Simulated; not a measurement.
Removal energies from the dubnium ion Db12+, [Hg] 5f11 6p2, by Delta-SCF beside the eigenvalue of the level emptied. Method: scalar-relativistic Kohn-Sham, PBEsol, spin-polarised, spherical densities, finite nucleus; Fermi nuclear charge, rms radius of each element as measured or else 0.836 A^(1/3) + 0.57 fm; computed with a radial shooting solver on a logarithmic mesh with Libxc functionals. Open shells are filled with parallel spins first.

| removed from | final configuration | Delta-SCF (eV) | -eigenvalue (eV) |
|---|---|---|---|
| 6p | [Hg] 5f11 6p1 | 224.81 | 215.98 |
| 5f | [Hg] 5f10 6p2 | 231.63 | 219.16 |
| 6s | [Xe] 4f14 5d10 5f11 6s1 6p2 | 280.13 | 270.21 |
| 5d | [Xe] 4f14 5d9 5f11 6s2 6p2 | 396.96 | 383.29 |

Time and hardware: 5 timed runs behind this took 0.34 to 0.35 s of wall time each (median 0.34 s), on one thread (processor not recorded).
